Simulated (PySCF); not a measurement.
Lowest empty level (eV) of eight silicon and germanium compounds: PBE beside B3LYP, computed with PySCF for isolated molecules in the bases named; differences from unrounded values. The eight are the first of their class met in an unordered collection, after screening for sound electronic states; none was chosen by its value. Each molecule has one DFT geometry for both levels.

```tsv
molecule	basis	B3LYP	PBE	difference
CH₇NSi₃, SMILES [SiH3][Si@H]1N=C[SiH2]1	def2-TZVP	-1.52	-2.40	-0.88
C5H8Si, SMILES C#C[C@@H]1C[C@@H]1[SiH3]	def2-TZVP	0.27	[?]	[?]
C₂H₇NOSi₂, SMILES CC1=N[SiH2]O[SiH2]1	def2-TZVP	-1.31	-2.16	-0.85
1,3-azasiletidine (C2H7NSi), SMILES [SiH2]1CNC1	def2-TZVP	-0.05	[?]	[?]
C2H6F2Si, SMILES C[C@@H](F)[SiH2]F	def2-TZVP	-0.23	-0.87	-0.64
GeH₈N₂Si, SMILES N[SiH2][GeH2][NH2]	def2-TZVP	-0.48	[?]	[?]
Ge(H)2(F)(Et) (C2H7FGe), SMILES C[CH2][GeH2][F]	def2-TZVP	0.06	-0.58	-0.63
CH₁₁ClSi₄, SMILES [SiH3][SiH]([SiH3])C[SiH2]Cl	def2-TZVP	-0.58	-1.25	-0.67
```

Problem. Some entries are withheld; supply them. (Estimate from the structure and the level; the computed values follow.)

Solution. 
- 1,3-azasiletidine (C2H7NSi), SMILES [SiH2]1CNC1, PBE: -0.64
- 1,3-azasiletidine (C2H7NSi), SMILES [SiH2]1CNC1, difference: -0.59
- C5H8Si, SMILES C#C[C@@H]1C[C@@H]1[SiH3], PBE: -0.41
- C5H8Si, SMILES C#C[C@@H]1C[C@@H]1[SiH3], difference: -0.68
- GeH₈N₂Si, SMILES N[SiH2][GeH2][NH2], PBE: -1.05
- GeH₈N₂Si, SMILES N[SiH2][GeH2][NH2], difference: -0.58

PBE lies below B3LYP in 8 and above it in 0 of the eight; the mean signed difference is -0.69 and the largest -0.88 eV.
